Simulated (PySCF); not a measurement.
PySCF was given this input for methylene in its closed-shell singlet state, which is an excited state (the ground state is a triplet):
```python
from pyscf import gto, scf, dft
from pyscf.geomopt import geometric_solver

mol = gto.Mole()
mol.atom = '''
    C    -0.020386    0.031940    0.132808
    H     0.039843    0.918785   -0.499435
    H    -0.017333   -0.902792   -0.483828
'''
mol.basis = '3-21g'
mol.charge = 0
mol.spin = 0
mol.verbose = 3
mol.build()

def method(m):
    mf = dft.RKS(m)
    mf.xc = 'b3lyp'
    return mf

conv, mol_eq = geometric_solver.kernel(method(mol), maxsteps=100)
print('optimisation converged:', conv)
print(mol_eq.tostring(format='xyz'))
mf = method(mol_eq)
mf.kernel()
```

Q: Predict the nuclear repulsion energy at the optimised geometry from B3LYP/3-21G (PySCF).

A: 5.9314 Eh

Q: Predict the total energy at the end of the optimisation from B3LYP/3-21G.

A: -38.9081 Eh

Q: What HOMO-LUMO gap does B3LYP/3-21G give?

A: 3.05 eV

Q: Predict the HOMO energy from B3LYP/3-21G.

A: -6.34 eV

Q: Give the dipole moment at the level B3LYP/3-21G.

A: 2.02 D

Q: Give the number of basis functions at the level B3LYP/3-21G.

A: 13
